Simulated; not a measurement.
All-electron atom: Ac XXXIX in [Kr] 4d10 4f5. Method: scalar-relativistic Kohn-Sham, PBEsol, spin-polarised, spherical densities, finite nucleus; open shells are filled with parallel spins first (spin-orbit coupling, left out, can overturn this in heavy ions); Fermi nuclear charge, rms radius 5.6697 fm; computed with a radial shooting solver on a logarithmic mesh with Libxc functionals.

Normalised radial functions P(r) = r R(r), r in bohr:

r          4s down  4f down
0.0006419   0.2056   0.0000
0.0008291   0.2451   0.0000
0.001071    0.2903   0.0000
0.001384    0.3408   0.0000
0.001787    0.3956   0.0000
0.002309    0.4526   0.0000
0.002982    0.5075   0.0000
0.003852    0.5537   0.0000
0.004976    0.5810   0.0000
0.006428    0.5753   0.0001
0.008303    0.5188   0.0002
0.01073     0.3929   0.0005
0.01385     0.1833   0.0012
0.0179     -0.1082   0.0030
0.02312    -0.4474   0.0072
0.02986    -0.7517   0.0171
0.03889    -0.8871   0.0401
0.05023    -0.6946   0.0879
0.06489    -0.1214   0.1823
0.08382     0.6704   0.3534
0.1083      1.2399   0.6307
0.1399      1.0620   1.0176
0.1807     -0.0062   1.4528
0.2334     -1.3786   1.7903
0.3015     -2.0981   1.8488
0.3894     -1.7641   1.5386
0.503      -0.9131   0.9794
0.6498     -0.2804   0.4423
0.8394     -0.0461   0.1276
1.084      -0.0035   0.0204
1.401      -0.0001   0.0015
1.809      0.0000   0.0000

4s down: eigenvalue -2561.2 eV, 3 radial nodes at r = 0.0164, 0.0676, 0.180 bohr, <r> = 0.325 bohr, 90 % of the charge inside 0.461 bohr. 4f down (empty): eigenvalue -1626.5 eV, 0 radial nodes, <r> = 0.327 bohr, 90 % of the charge inside 0.491 bohr.

Timing: the run behind this needed 0.18 s of wall time on one thread (processor not recorded).
